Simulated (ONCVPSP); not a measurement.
**Pa ONCV: all-electron and pseudo phase curves**

protactinium, optimised norm-conserving Vanderbilt (ONCV), made with ONCVPSP 4.0.1 (LDA (Perdew-Wang 92), scalar-relativistic). Core [Xe] 4f14 5d10, reference 5f2 6s2 6p6 6d1 7s2. Waves: 6s+7s: rc 2.65 bohr, ncon 3, nbas 6, qcut 5 1/bohr, 2 projectors; 6p: rc 1.86 bohr, ncon 4, nbas 8, qcut 3.6 1/bohr, 2 projectors, debl 3.6 Ha; 6d: rc 4.00 bohr, ncon 4, nbas 9, qcut 3.2 1/bohr, 2 projectors, debl 1.8 Ha; 5f: rc 1.85 bohr, ncon 4, nbas 9, qcut 7.6 1/bohr, local. Local part: the f channel. Core correction: Teter function, fcfact 1.75, rcfact 1.15.

The phase is arctan(r·R′/R) of the radial function R(r), unwrapped; energies in Ha, scanned from -3 to 5 Ha. A pole is an energy at which the radial function vanishes at the test radius. The pseudo phase is shifted by a multiple of π to meet the all-electron one at the reference energy, and phase errors are pseudo minus all-electron; the curves can meet again beyond the range given. Levels narrower than the energy grid can be missing from the lists of poles. Where the grid stepped over a known ghost or core level, its pole and its step of π were put in at the level’s energy.

```
channel  radius (bohr)  reference energy (Ha)  poles, all-electron       poles, pseudo  unbroken range about the reference energy with phases within 0.05 rad  phase error 1 Ha above the reference energy (rad)
      s           2.69                  -0.16          -1.59, 2.17  -1.62, -1.59, 2.12                                                            -1.6 to 3.3                                             -0.001
      p           1.89                  -0.83                 1.18                1.18                                                              below 4.9                                             +0.000
      d           4.06                  -0.09     0.06, 1.50, 3.80    0.07, 1.50, 4.15                                                              below 0.5                                             +0.009
      f           1.88                  -0.09                 0.56                0.63                                                            -0.5 to 1.0                                             +0.040
```

Note: ghosts flagged at negative energy: s at -44.0 eV; GHOST(+) flagged for d at 1.19 eV, p at 189.0 eV. A true bound ghost makes a file unfit for plane-wave use.

Phases in the p channel:

| E (Ha) | all-electron | pseudo |
| --- | --- | --- |
| -2.98 | 1.121 | 1.120 |
| -2.54 | 0.995 | 0.994 |
| -2.10 | 0.747 | 0.746 |
| -1.66 | 0.191 | 0.191 |
| -1.22 | -0.623 | -0.623 |
| -0.78 | -1.092 | -1.092 |
| -0.34 | -1.305 | -1.305 |
| 0.10 | -1.421 | -1.421 |
| 0.54 | -1.495 | -1.495 |
| 0.98 | -1.550 | -1.550 |
| 1.42 | -1.594 | -1.594 |
| 1.86 | -1.635 | -1.635 |
| 2.30 | -1.676 | -1.676 |
| 2.74 | -1.723 | -1.723 |
| 3.18 | -1.781 | -1.781 |
| 3.62 | -1.865 | -1.864 |
| 4.06 | -2.006 | -2.003 |
| 4.50 | -2.305 | -2.292 |
| 4.94 | -3.035 | -2.982 |

The ONCVPSP run behind this took 6 s of wall time on one thread (processor not recorded).
